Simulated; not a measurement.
`CB[SiH](C)S` → `BC` + `C[Si]S` at 400 K and 1 bar (silylene formation by 1,1-elimination).

Computed with an electronic-structure code on PBE0-D4/def2-TZVP structures; ΔE is electronic, products minus reactants. CCSD(T)/CBS adds triple-zeta CCSD(T) − MP2 to the extrapolated MP2 energy (def2 sets, frozen cores). This one scheme is used for every species. One conformer a species, not always the lowest. Close contacts that the SMILES don't draw, and that count in the energies: S···B 2.12 Å in `CB[SiH](C)S`.

| species | CCSD(T)/CBS energy (Eh) | H − E (kJ/mol) | S (J/(mol·K)) |
| --- | --- | --- | --- |
| `CB[SiH](C)S` | -793.19472 | 317.4 | 412.4 |
| `BC` | -65.83255 | 164.9 | 265.6 |
| `C[Si]S` | -727.30578 | 144.8 | 328.3 |

H − E and S are ideal-gas, rigid-rotor, harmonic terms from PBE0-D4/def2-TZVP, for one conformer and one mirror image of each species. 1 Eh = 2625.50 kJ/mol, R = 8.31446 J/(mol·K).

Q: By hand: ΔE, ΔH, ΔS and ΔG.

A: ΔE = (-65.83255) + (-727.30578) − (-793.19472) = 0.05639 Eh = 148.1 kJ/mol. Δ(H − E) = 164.9 + 144.8 − 317.4 = -7.7, so ΔH = 140.4 kJ/mol. ΔS = 265.6 + 328.3 − 412.4 = 181.5 J/(mol·K). ΔG = 140.4 − 400 × (181.5)/1000 = 67.8 kJ/mol.

Q: By hand: the equilibrium constant, and the temperature at which ΔG would vanish if ΔH and ΔS stayed fixed.

A: log₁₀ K = −ΔG/(RT ln 10) = -8.9. ΔG = 0 at ΔH/ΔS = 774 K.

The number of gas molecules changes by +1, which sets the sign of ΔS. A doubt of 5 kJ/mol in ΔE shifts log₁₀ K by 0.7 here. Other conformers and mirror images would add mixing entropy, several J/(mol·K) or more a flexible species. These are equilibria of isolated gas molecules and say nothing of rates. Largest T1 diagnostic: 0.014 (customary marks: 0.02 for closed shells, 0.045 for open ones).

Wall-clock times of runs on species here (7 to 14 atoms): PBE0-D4/def2-TZVP relaxation (3 runs), 12 to 43 s each; PBE0-D4/def2-TZVP vibrational analysis (3 runs), 38 s to 3.9 min each. They ran on 2 to 4 threads of Arm Neoverse V2 (where recorded). Some hosts were shared, so the times are rough. The program was a development build.
